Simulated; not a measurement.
Input for the program:
Input:
```yaml
crystal:
  periodic: [false, false, false]
  atoms:
    - {symbol: C, position_ang: [-0.00000000, -0.00000000, -0.47996454]}
    - {symbol: C, position_ang: [0.00000000, 0.00000000, 0.74605881]}
    - {symbol: H, position_ang: [-0.00000000, -0.00000000, -1.59656562]}
basis:
  gaussian:
    orbitals: 6-31G*
total_charge: -1
magnetization: {spin_polarized: false}
correlation: {method: mp2}
```

Problem. Give the number of basis functions at the level MP2/6-31G* in the program.

Solution. 32

Problem. What is the computed MP2 correlation energy (MP2/6-31G*)?

Solution. -0.2468 Eh

Problem. What total energy does MP2/6-31G* give?

Solution. -76.4206 Eh

6-31G* has no diffuse functions, so it describes the spread-out charge of an anion poorly.
